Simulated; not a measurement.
A set of 12 reactions (ligand exchange), with CCSD(T)/CBS values in kJ/mol:

| reaction | ΔE |
| --- | --- |
| `C[N]([GeH3])BF` + `NBS` → `NB[S][GeH3]` + `CNBF` | -42.5 |
| `C=C[SiH](N)CC` + CH₃OH → `C=C[SiH](N)OC` + `CC` | -120.8 |
| `C#CBN=C` + H–F → `C=NBF` + `C#C` | -68.3 |
| `CO[SiH2]S[SiH2]O` + CH₃OH → `CO[SiH2]S[SiH2]OC` + H₂O | 10.7 |
| `[OH][GeH2][NH][SiH](O)Cl` + `[SH][GeH2][Cl]` → `O[SiH](Cl)[S][GeH2][Cl]` + `[NH2][GeH2][OH]` | 25.3 |
| `[OH][Ta]([OH])([OH])([F])[F]` + H–F → `[OH][Ta]([OH])([F])([F])[F]` + H₂O | -26.5 |
| `[OH][GeH2][SiH3]` + `OC(S)S` → `OC(S)S[SiH3]` + `[OH][GeH3]` | -46.3 |
| `[AlH2][SiH2]Cl` + `N=C=CO` → `N=C=C[O][AlH2]` + `[SiH3]Cl` | -145.7 |
| `[F][Al]([F])[SH]` + `OCC(F)(F)F` → `[F][Al]([F])[O]CC(F)(F)F` + H₂S | -33.1 |
| `[AlH2][SiH2][SiH2][SiH3]` + NH₃ → `N[SiH2][SiH2][SiH3]` + `[AlH3]` | -8.6 |
| `N#[C][Ge]([F])([F])[F]` + HCl → `N#[C][Ge]([F])([F])[Cl]` + H–F | -13.2 |
| `C[SiH](Cl)I` + `C=N` → `C=N[SiH](C)Cl` + HI | 37.2 |

Isolated molecules relaxed with PBE0-D4/def2-TZVP; ΔE leaves out vibrations. CBS: MP2 limit from def2 TZ/QZ plus the TZ coupled-cluster correction, frozen cores. This one scheme is used for every species. DFT in def2-TZVPP. B3LYP here is the variant with VWN-RPA as its local correlation; programs differ in this. def2 core potentials past Kr. For Ge, I, Ta outer-core shells are correlated without core-valence functions, which leaves a few kJ/mol of doubt a bond. Scalar relativity is left out up to krypton. Each species was taken in one conformer, which may not be the lowest. Close contacts that the SMILES don't draw, and that count in the energies: F···Al 2.03 Å in `[F][Al]([F])[O]CC(F)(F)F`; H···Al 2.01 Å in `[AlH2][SiH2][SiH2][SiH3]`.

**Question.** Give the mean, mean absolute and largest difference (level minus CCSD(T)/CBS, kJ/mol) for: PBE-D4, r2SCAN-D4, PBE0-D4, ωB97X-V, B2PLYP, r2SCAN, B3LYP, MP2/def2-TZVPP, SCS-MP2/def2-TZVPP, CCSD/def2-TZVPP, MP2/def2-QZVPP, SCS-MP2/def2-QZVPP, HF/CBS(def2), CCSD/CBS(def2). (Estimate.)

**Answer.** The calculation gave: 
```tsv
level	mean	mean absolute	largest
PBE-D4	5.2	9.6	23.9
r2SCAN-D4	-0.3	4.1	-9.1
PBE0-D4	3.3	7.1	17.1
ωB97X-V	-1.6	3.9	-10.1
B2PLYP	-2.5	6.0	-13.0
r2SCAN	-0.1	4.5	-9.6
B3LYP	-2.0	7.9	-14.7
MP2/def2-TZVPP	-1.7	3.3	-11.9
SCS-MP2/def2-TZVPP	-2.9	5.4	-16.2
CCSD/def2-TZVPP	-0.9	4.4	-8.4
MP2/def2-QZVPP	-2.0	3.6	-11.7
SCS-MP2/def2-QZVPP	-3.2	4.3	-16.5
HF/CBS(def2)	-9.4	14.3	-46.8
CCSD/CBS(def2)	-1.0	1.8	-6.9
```

The largest T1 diagnostic in the set is 0.018, for `[OH][Ta]([OH])([F])([F])[F]` (customary mark 0.02).

CCSD(T)/CBS is a level of theory with its own doubt, and the functionals carry their triple-zeta basis error, so these figures describe this set and don't rank the functionals.

Wall-clock times of runs on species here (2 to 17 atoms): PBE-D4/def2-TZVPP single point (44 runs), 0.2 to 19 s each on 2 to 4 threads, plus one NVIDIA H100 GPU for 7 of the runs; wB97X-V/def2-TZVPP single point (44 runs), 0.4 to 27 s each on 2 to 4 threads, plus one NVIDIA H100 GPU for 7 of the runs; MP2/def2-QZVPP single point (30 runs), 4.8 to 42 s each on 2 to 4 threads, plus one NVIDIA H100 GPU for 8 of the runs; PBE0-D4/def2-TZVP vibrational analysis (33 runs), 0.8 s to 4 min each on 2 to 4 threads. They ran on various AMD EPYC, Arm Neoverse and Intel Xeon processors (where recorded). Some hosts and some GPUs were shared, so the times are rough. The program was a development build.
